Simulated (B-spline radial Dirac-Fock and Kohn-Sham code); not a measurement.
## Run log: Cm⁶⁺

ΔSCF core binding energies without Breit or QED terms, calculated with a radial atomic solver.

Input (task.json):

```json
{"items": [{"Z": 96, "q": 6, "cfg": [[1, 0, 2], [2, 0, 2], [2, 1, 6], [3, 0, 2], [3, 1, 6], [3, 2, 10], [4, 0, 2], [4, 1, 6], [4, 2, 10], [4, 3, 14], [5, 0, 2], [5, 1, 6], [5, 2, 10], [5, 3, 4], [6, 0, 2], [6, 1, 6]], "A": 247, "rrms": 5.8153, "do": "settings", "holes": ["K", "L3", "M5"],
  "settings": [{"rel": "dirac", "method": "pw91,pw91", "nuc": "fermi", "radius_factor": 1.0, "rmax": 45.0, "h": 0.3, "order": 8, "points": 10, "c_factor": 1.0, "maxit": 60, "damp": 0.5, "ndamp": 3, "tol": 1e-08}]}]}
```

Command: `python xray2_run.py task.json out`

Ground-state iterations:

```
iter   energy (Ha)        error
   1   -31316.90558461  4.25e+00
   2   -31328.67649375  6.93e-01
   3   -31334.02545046  1.71e-01
   4   -31334.33167638  5.26e-02
   5   -31334.35570319  2.00e-02
   6   -31334.36065061  3.87e-03
   7   -31334.36079357  1.50e-03
   8   -31334.36083116  5.66e-05
   9   -31334.36083120  3.18e-06
  10   -31334.36083120  6.46e-08
```

The ground state converged in 10 iterations, with total energy -31334.36083 Ha, virial ratio 1.79817 and highest orbital energy -79.58 eV. ΔSCF binding energies: K (1s) 129283.2 eV, L3 (2p3/2) 19072.2 eV, M5 (3d5/2) 4083.1 eV.
